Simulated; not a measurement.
Reaction (redistribution): `F[SiH2][AlH][Cl]` + `C[SiH2][SiH2]Cl` → `C[SiH2][SiH2][SiH2]F` + `[Cl][AlH][Cl]`

Program: an electronic-structure code. Geometries: PBE0-D4/def2-TZVP. ΔE: electronic, gas phase. CCSD(T)/CBS adds triple-zeta CCSD(T) − MP2 to the extrapolated MP2 energy (def2 sets, frozen cores). This one scheme is used for every species. DFT in def2-TZVPP. B3LYP here is the variant with VWN-RPA as its local correlation; programs differ in this. One conformer a species, not always the lowest.

`F[SiH2][AlH][Cl]`:

Cartesian coordinates in Å:
```
F -0.267 1.573 -1.475
Si 0.475 0.247 -0.948
Al -0.464 -0.481 1.209
Cl -2.024 0.650 2.037
H 0.326 -0.799 -1.998
H 1.928 0.559 -0.841
H 0.027 -1.748 2.017
```

`C[SiH2][SiH2]Cl`:

Cartesian coordinates in Å:
```
C 0.870 -1.330 0.657
Si 0.827 0.306 -0.253
Si -1.384 1.003 -0.571
Cl -2.323 1.006 1.275
H 0.379 -2.113 0.075
H 0.354 -1.244 1.616
H 1.900 -1.639 0.847
H 1.480 0.196 -1.589
H 1.535 1.364 0.519
H -1.491 2.375 -1.129
H -2.148 0.077 -1.447
```

`C[SiH2][SiH2][SiH2]F`:

Cartesian coordinates in Å:
```
C 1.574 -1.119 0.987
Si 1.076 -0.794 -0.790
Si -1.182 -0.179 -0.902
Si -1.488 1.794 0.319
F -0.738 1.639 1.737
H 2.635 -1.372 1.051
H 1.000 -1.950 1.403
H 1.389 -0.238 1.605
H 1.308 -1.998 -1.636
H 1.879 0.323 -1.364
H -2.051 -1.251 -0.337
H -1.615 0.084 -2.304
H -0.875 2.955 -0.379
H -2.913 2.106 0.607
```

`[Cl][AlH][Cl]`:

Z-matrix (Å, degrees):
```
Al
Cl 1 2.082
Cl 1 2.082 2 118.2
H 1 1.563 2 120.9 3 180.0
```

(1) Is it downhill or uphill in electronic energy at CCSD(T)/CBS, and by how much? (Estimate.)

(2) What do these levels give: r2SCAN-D4, B3LYP-D4, ωB97X-V, ωB97M-V, PBE, B3LYP, SCS-MP2/def2-TZVPP, CCSD(T)/def2-TZVPP, HF/def2-QZVPP, MP2/def2-QZVPP, SCS-MP2/def2-QZVPP, MP2/CBS(def2)? (Best estimate.)

Largest T1 diagnostic among the species: 0.012.

Results:

(1) The program gave: Downhill: ΔE = -0.87 eV.

(2) The program gave: r2SCAN-D4 -0.91, B3LYP-D4 -0.85, ωB97X-V -0.85, ωB97M-V -0.88, PBE -0.82, B3LYP -0.82, SCS-MP2/def2-TZVPP -0.86, CCSD(T)/def2-TZVPP -0.88, HF/def2-QZVPP -0.80, MP2/def2-QZVPP -0.89, SCS-MP2/def2-QZVPP -0.85, MP2/CBS(def2) -0.89 eV.

In def2-TZVPP, CCSD(T) changes the Hartree–Fock value by −0.07 eV (the triples alone add −0.01 eV) and MP2 changes it by −0.09 eV.

Wall-clock times of runs on species here (4 to 14 atoms): PBE0-D4/def2-TZVPP single point (4 runs), 0.9 to 8.5 s each on 2 to 4 threads, plus one NVIDIA H100 GPU for one of the runs; wB97X-V/def2-TZVPP single point (4 runs), 2.5 to 19 s each on 2 to 4 threads, plus one NVIDIA H100 GPU for one of the runs; MP2/def2-QZVPP single point (2 runs), 7.5 to 9 s each on 2 threads, plus one NVIDIA H100 GPU for one of the runs; PBE0-D4/def2-TZVP vibrational analysis (3 runs), 11 s to 7.8 min each on 2 to 4 threads. They ran on various AMD EPYC, Arm Neoverse and Intel Xeon processors (where recorded). Some hosts and some GPUs were shared, so the times are rough. The program was a development build.
